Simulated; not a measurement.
Fractional charge and spin in the 6p shell of nobelium: the spin-up occupation runs from 2 to 3 and the spin-down occupation from 2 to 3; the fullest corner is No, [Hg] 5f14 7s2 6p(up 3, down 3). Calculated with a radial shooting solver on a logarithmic mesh with Libxc functionals: scalar-relativistic Kohn-Sham, r2SCAN, spin-polarised, spherical densities, finite nucleus; meta-GGA in the generalised Kohn-Sham scheme; Fermi nuclear charge, rms radius of each element as measured or else 0.836 A^(1/3) + 0.57 fm. Energy (eV) above the fullest corner. The planes named below are the two flat planes that join the four corners, with an edge along up + down = one added electron.

down \ up       2    2.25     2.5    2.75       3
2          75.010  63.059  51.829  41.309  31.488
2.25       63.059  51.910  41.467  31.719  22.653
2.5        51.829  41.467  31.796  22.804  14.473
2.75       41.309  31.719  22.804  14.546   6.929
3          31.488  22.653  14.473   6.929   0.000

Corners above the fullest one (they belong to No+ and the next ion): (up 3, down 2) 31.488 eV, (up 2, down 3) 31.488 eV, (up 2, down 2) 75.010 eV. With half an added electron in each spin the energy lies 0.308 eV from the planes, and with half an added electron in spin up alone -1.420 eV. The planes are only a guide here: the flat-plane condition holds for ground states with one frontier orbital, while this shell lies below other occupied shells, so the corners above the fullest one are inner-hole states and not the ground states of those ions.

Cost: 15 timed runs behind this took 0.4 to 5.5 s of wall time each (median 0.44 s), on one thread (processor not recorded).
